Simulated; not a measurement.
Input:

Input:
```yaml
crystal:
  periodic: [false, false, false]
  atoms:
    - {symbol: As, position_ang: [0.00045192, -0.00002513, 0.03588445]}
    - {symbol: H, position_ang: [-0.85415354, -1.15899954, -0.38484631]}
    - {symbol: H, position_ang: [-0.58425653, 1.31537723, -0.38651254]}
    - {symbol: H, position_ang: [1.42349666, -0.15554841, -0.41282789]}
basis:
  gaussian:
    orbitals: def2-TZVPD
hamiltonian:
  xc: {name: revPBE}
total_charge: 1
magnetization: {spin_polarized: true, initial_magnetization: 1}
output: {forces: true}
```

**Question.** What final total energy does it print?

**Answer.** -2237.13189 Eh (revPBE/def2-TZVPD). The basis has 81 functions.
